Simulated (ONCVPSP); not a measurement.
## Building the ONCV potential for antimony (Sb) (PBEsol, fully relativistic).

ONCVPSP 4.0.1 was run on this input:

```
# ATOM AND REFERENCE CONFIGURATION
# atsym  z   nc   nv     iexc    psfile
  Sb 51.00    9    2  -116133      upf
#
#   n    l    f
    1    0    2.00
    2    0    2.00
    2    1    6.00
    3    0    2.00
    3    1    6.00
    3    2   10.00
    4    0    2.00
    4    1    6.00
    4    2   10.00
    5    0    2.00
    5    1    3.00
#
# PSEUDOPOTENTIAL AND OPTIMIZATION
# lmax
    1
#
#   l,   rc,      ep,       ncon, nbas, qcut
    0    1.75    0.00    4    8    3.40
    1    2.20    0.00    4    7    3.00
#
# LOCAL POTENTIAL
# lloc, lpopt,  rc(5),   dvloc0
    4    5    1.20    0.00
#
# VANDERBILT-KLEINMAN-BYLANDER PROJECTORs
# l, nproj, debl
    0    3    2.90
    1    1    2.80
#
# MODEL CORE CHARGE
# icmod, fcfact, rcfact
    3    4.00    1.65
#
# LOG DERIVATIVE ANALYSIS
# epsh1, epsh2, depsh
   -2.00    5.00    0.02
#
# OUTPUT GRID
# rlmax, drl
    6.00    0.01
#
# TEST CONFIGURATIONS
# ncnf
    4
# nvcnf
#   n    l    f
    2
    5    0    2.00
    5    1    2.00
#
    2
    5    0    2.00
    5    1    1.00
#
    2
    5    0    2.00
    5    1    0.00
#
    2
    5    0    1.00
    5    1    0.00
#
```

Command:

```bash
oncvpspr.x < Sb.dat > Sb.out
```

Resulting log (shortened: citation, most of the input echo, consistency checks and plot data are left out):

```
ONCVPSP  (Optimized Norm-Conservinng Vanderbilt PSeudopotential)
relativistic version 4.0.1

#   n    l    f        energy (Ha)
    1    0    2.00    -1.1123818D+03
    2    0    2.00    -1.6922806D+02
    2    1    6.00    -1.4909246D+02    -1.5833926D+02
    3    0    2.00    -3.3169648D+01
    3    1    6.00    -2.7012684D+01    -2.8718742D+01
    3    2   10.00    -1.8792476D+01    -1.9147175D+01
    4    0    2.00    -5.4569267D+00
    4    1    6.00    -3.6346411D+00    -3.9513028D+00
    4    2   10.00    -1.2097515D+00    -1.2555302D+00
    5    0    2.00    -4.7275027D-01
    5    1    3.00    -1.7098846D-01    -1.9367482D-01

Reference configufation results
  iterations    26
  all-electron total energy (Ha)   -6.48067240D+03

Begin loop to  construct optimized pseudo wave functions
and semi-local pseudopoentials for all angular momenta

   Wellstate for l =  0  n =  7 kap= -1
     eigenvalue =   2.4272
     asymptotic potential =   2.9272
     half-point radius =  3.6369

   Wellstate for l =  0  n =  8 kap= -1
     eigenvalue =   5.3272
     asymptotic potential =   5.8272
     half-point radius =  3.3760

Calculating optimized projector #   1

 for l=   0

    Fraction of norm inside rc  0.285202
    Optimizing pswf for qcut=   3.41 a_B^-1,  ecut=   5.82 Ha
    Residual kinetic energy error=  2.88D-03 Ha

    Energy error per electron        Cutoff
         Ha          eV             Ha
         0.01000     0.27211        4.70
         0.00100     0.02721        8.56
         0.00010     0.00272       24.16
         0.00001     0.00027       42.78

Calculating optimized projector #   2

 for l=   0

    Fraction of norm inside rc  0.103524
    Optimizing pswf for qcut=   3.41 a_B^-1,  ecut=   5.82 Ha
    Residual kinetic energy error=  4.54D-02 Ha

    Energy error per electron        Cutoff
         Ha          eV             Ha
         0.01000     0.27211       10.69
         0.00100     0.02721       61.60
         0.00010     0.00272       77.78
         0.00001     0.00027      101.10

Calculating optimized projector #   3

 for l=   0

    Fraction of norm inside rc  0.073463
    Optimizing pswf for qcut=   3.41 a_B^-1,  ecut=   5.82 Ha
    Residual kinetic energy error=  4.11D-01 Ha

    Energy error per electron        Cutoff
         Ha          eV             Ha
         0.01000     0.27211       28.20
         0.00100     0.02721       83.02
         0.00010     0.00272       99.23
         0.00001     0.00027      110.73

Calculating optimized projector #   1

 for l=   1

    Fraction of norm inside rc  0.274710
    Optimizing pswf for qcut=   3.00 a_B^-1,  ecut=   4.51 Ha
    Residual kinetic energy error=  2.89D-03 Ha

    Energy error per electron        Cutoff
         Ha          eV             Ha
         0.01000     0.27211        1.70
         0.00100     0.02721        7.74
         0.00010     0.00272       25.10
         0.00001     0.00027       30.08

Calculating optimized projector #   1

 for l=   1

    Fraction of norm inside rc  0.317040
    Optimizing pswf for qcut=   3.00 a_B^-1,  ecut=   4.51 Ha
    Residual kinetic energy error=  3.45D-03 Ha

    Energy error per electron        Cutoff
         Ha          eV             Ha
         0.01000     0.27211        1.79
         0.00100     0.02721       10.75
         0.00010     0.00272       26.44
         0.00001     0.00027       31.25

Construct Vanderbilt / Kleinmman-Bylander projectors

B matrix Hermiticity error, ll=  0  kap= -1
   1   2   -2.2355D-04
   1   3    4.1011D-04
   2   3    1.8901D-04

  Orthonormal projector coefficients -4.0607E+03  1.1608E+01  1.7849E+00

 Orthonormal scalar projector coefficients, l =  1
  3.8853E+00  2.1492E-03

 Orthonormal spin-orbit projector coefficients, l =  1
 -2.1100E-01  7.9150E-02

Model core correction analysis
  based on d2Exc/dn_idn_j

d2excae - all-electron derivatives

   -2.106939D-02   -1.627993D-02
   -1.628010D-02   -1.696983D-02

d2excps - pseudofunction derivatives with no core correction

   -3.524978D-02   -2.449246D-02
   -2.449503D-02   -2.359614D-02

rms 2nd derivative error    9.745795E-03

rmatch, rhocmatch    1.7665    0.6644

Teter function model core charge with specified parameters

d2excps - pseudofunction derivatives with core correction

   -2.090100D-02   -1.629916D-02
   -1.629870D-02   -1.816950D-02

rms 2nd derivative error    6.058633E-04

Pseudoatom total energy   -5.574633

Diagnostic tests using Vanderbilt-Kleinman-Bylander pseudopotentials
  relativistic with J = L +/- 1/2 projectors

   l  kap   rcore       rmatch      e in        delta e    norm test   slope test

   0  -1   1.7559690   1.8092840  -0.4727503  -0.0000015   1.0000469   1.0000129
   0  -1   1.7559690   1.8092840   2.4272497   0.0000009   1.0002719   1.0002719
   0  -1   1.7559690   1.8092840   5.3272497   0.0001216   1.0003264   1.0003264

   1  -2   2.2041447   2.2710674  -0.1709885  -0.0000009   1.0000007   0.9999645
   1   1   2.2041447   2.2710674  -0.1936748   0.0000020   1.0000027   0.9996317

Diagnostic tests using Vanderbilt-Kleinman-Bylander pseudopotentials
  relativistic with scalar and spin-orbit non-local projectors

   l  kap   rcore       rmatch      e in        delta e    norm test   slope test

run_diag_sr_so_r: lschvkbb ERROR   1   0  -1 100 -4.72750268E-01 -5.70025295E-01
   0  -1   1.7559690   1.8092840  -0.4727503  -0.0972750   0.2599269   0.0216855
run_diag_r: lschvkbbe ERROR   2   0  -1  60  2.42724974E+00  2.13452476E+00
   0  -1   1.7559690   1.8092840   2.4272497  -0.2927250   0.1859617   0.8675875
   0  -1   1.7559690   1.8092840   5.3272497  -0.2768352   0.9137637   0.9137637

   1  -2   2.2041447   2.2710674  -0.1709885  -0.0002592   0.9996195   1.0122403
   1   1   2.2041447   2.2710674  -0.1936748  -0.0002967   0.9997035   0.7115826

Ghost test for J = L + 1/2

 Testing for bound ghosts
   n   l    E NL Schr. Eq   E Basis Diag.   E Cutoff

       0                    -3981.834946    112.38  WARNING - GHOST(-)
   1   0       -0.472752       -0.467273    112.38

       1                       -1.392306     31.46  WARNING - GHOST(-)
   2   1       -0.170989       -0.164200     31.46

 Testing for highly-localized positive-energy ghosts
       l    <radius>/rc     E Basis Diag.   E Cutoff

       0        0.302684        2.964535    112.38  WARNING - GHOST(+)

       0        0.559608       36.524872    112.38  WARNING - GHOST(+)

Ghost test for J = L - 1/2

 Testing for bound ghosts
   n   l    E NL Schr. Eq   E Basis Diag.   E Cutoff

       0                    -3981.834946    112.38  WARNING - GHOST(-)
   1   0       -0.472752       -0.467273    112.38

       1                       -1.125170     31.46  WARNING - GHOST(-)
   2   1       -0.193673       -0.188560     31.46

 Testing for highly-localized positive-energy ghosts
       l    <radius>/rc     E Basis Diag.   E Cutoff

       0        0.302684        2.964535    112.38  WARNING - GHOST(+)

       0        0.559608       36.524872    112.38  WARNING - GHOST(+)

Test configuration 0

   n   l kap    f        eae           eps        diff
   1   0  -1  2.0000-1112.38180321
   2   0  -1  2.0000 -169.22805898
   2   1  -2  4.0000 -149.09246496
   2   1   1  2.0000 -158.33925943
   3   0  -1  2.0000  -33.16964812
   3   1  -2  4.0000  -27.01268371
   3   1   1  2.0000  -28.71874226
   3   2  -3  6.0000  -18.79247594
   3   2   2  4.0000  -19.14717508
   4   0  -1  2.0000   -5.45692668
   4   1  -2  4.0000   -3.63464107
   4   1   1  2.0000   -3.95130279
   4   2  -3  6.0000   -1.20975149
   4   2   2  4.0000   -1.25553025
   5   0  -1  2.0000   -0.47275027   -0.47275177   -1.50E-06
   5   1  -2  2.0000   -0.17098846   -0.17098941   -9.49E-07
   5   1   1  1.0000   -0.19367482   -0.19367286    1.96E-06

    Total energies and differences
      AE_ref= -6.48067240E+03  AE_tst= -6.48067240E+03  dif=  0.00E+00
      PS_ref= -5.57463315E+00  PS_tst= -5.57463315E+00  dif=  4.44E-15
      PSP excitation error= -4.44E-15

Test configuration 1

   n   l kap    f        eae           eps        diff
   1   0  -1  2.0000-1112.69913964
   2   0  -1  2.0000 -169.54383298
   2   1  -2  4.0000 -149.40840754
   2   1   1  2.0000 -158.65526907
   3   0  -1  2.0000  -33.48486788
   3   1  -2  4.0000  -27.32790976
   3   1   1  2.0000  -29.03399544
   3   2  -3  6.0000  -19.10767997
   3   2   2  4.0000  -19.46238670
   4   0  -1  2.0000   -5.77116477
   4   1  -2  4.0000   -3.94876039
   4   1   1  2.0000   -4.26547564
   4   2  -3  6.0000   -1.52285963
   4   2   2  4.0000   -1.56873279
   5   0  -1  2.0000   -0.76061970   -0.76423520   -3.62E-03
   5   1  -2  1.3333   -0.43350835   -0.43719863   -3.69E-03
   5   1   1  0.6667   -0.46103841   -0.46473234   -3.69E-03

    Total energies and differences
      AE_ref= -6.48067240E+03  AE_tst= -6.48036513E+03  dif=  3.07E-01
      PS_ref= -5.57463315E+00  PS_tst= -5.26590263E+00  dif=  3.09E-01
      PSP excitation error= -1.47E-03

Test configuration 2

   n   l kap    f        eae           eps        diff
   1   0  -1  2.0000-1113.07090377
   2   0  -1  2.0000 -169.91244315
   2   1  -2  4.0000 -149.77733951
   2   1   1  2.0000 -159.02433334
   3   0  -1  2.0000  -33.85231245
   3   1  -2  4.0000  -27.69536212
   3   1   1  2.0000  -29.40150816
   3   2  -3  6.0000  -19.47510304
   3   2   2  4.0000  -19.82982656
   4   0  -1  2.0000   -6.13634027
   4   1  -2  4.0000   -4.31359338
   4   1   1  2.0000   -4.63045519
   4   2  -3  6.0000   -1.88551748
   4   2   2  4.0000   -1.93157989
   5   0  -1  2.0000   -1.08393989   -1.09565112   -1.17E-02
   5   1  -2  0.6667   -0.72943952   -0.74191957   -1.25E-02
   5   1   1  0.3333   -0.76216568   -0.77450448   -1.23E-02

    Total energies and differences
      AE_ref= -6.48067240E+03  AE_tst= -6.47977593E+03  dif=  8.96E-01
      PS_ref= -5.57463315E+00  PS_tst= -4.66909335E+00  dif=  9.06E-01
      PSP excitation error= -9.08E-03

Test configuration 3

psatom_r: WARNING lschvkbb convergence error n,l,kap,iter=   2   1   1

/
ea(ii),et,emin,emax -9.697907E-01 -9.905343E-01 -9.905343E-01 -9.905343E-01
run_config_r: WARNING for fully non-local PS atom,
 WARNING no output for configuration 4

Test configuration 4

psatom_r: WARNING lschvkbb convergence error n,l,kap,iter=   2   1   1

!
ea(ii),et,emin,emax -8.982572E-01 -9.286329E-01 -9.286329E-01 -9.286329E-01
run_config_r: WARNING for fully non-local PS atom,
 WARNING no output for configuration 5
```

Note: ghosts flagged at negative energy: s at -108351.2 eV, p3/2 at -37.9 eV, p1/2 at -30.6 eV; GHOST(+) flagged for s at 80.7 eV. A true bound ghost makes a file unfit for plane-wave use.

The run took about 5.2 s on one core of a shared server CPU.
